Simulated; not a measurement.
Geometry (Å), basis def2-TZVPD:
```xyz
4

Si     0.07259    -0.41862     0.20539
O     -0.18230     1.05176    -0.29647
H     -0.94505    -1.47873    -0.25149
H      1.38728    -1.07466    -0.25217
```

Output of a run of the program:

```
WARN dft: RAYON_NUM_THREADS=1 ignored (pool sized by the plan → 1); use --threads N
Functional definition: wB97X
integrals: 0.03 GiB planned
570 factors; their error is unknown
integrals: 0.06 GiB planned
194 factors; integrals over basis functions are off by at most 1.8e-5 eV
mean field: 0.33 GiB planned
mean field evaluation 1: about -9948.7106 eV, gradient 6.3e1 eV
mean field evaluation 2: about -9921.4826 eV, gradient 1.3e2 eV
mean field evaluation 4: about -9956.2154 eV, gradient 1.6e0 eV
mean field evaluation 8: about -9956.2241 eV, gradient 6.0e-2 eV
mean field evaluation 16: about -9956.2275 eV, gradient 4.6e-5 eV
mean field -9956.22748061 eV, -365.8846113390 hartree, gradient 1.5e-5 eV, S^2 0.000000; 0 other end points of the search recorded, 0 dependent functions left out
reference -9956.22744632 eV, -365.8846100790 hartree; 12, 12 occupied and 89, 89 virtual orbitals, 570 factors
Total energy: -9956.22744632 eV, -365.8846100790 hartree
```

### Question
Write an input that produces this run.

### Answer
This is not unique; one that fits is 
Input:
```yaml
crystal:
  periodic: [false, false, false]
  atoms:
    - {symbol: Si, position_ang: [0.07258649, -0.41862332, 0.20538925]}
    - {symbol: O, position_ang: [-0.18230483, 1.05176462, -0.29647378]}
    - {symbol: H, position_ang: [-0.94504931, -1.47873300, -0.25148890]}
    - {symbol: H, position_ang: [1.38727705, -1.07465746, -0.25217031]}
basis:
  gaussian:
    orbitals: def2-TZVPD
hamiltonian:
  xc: {name: wB97X}
```
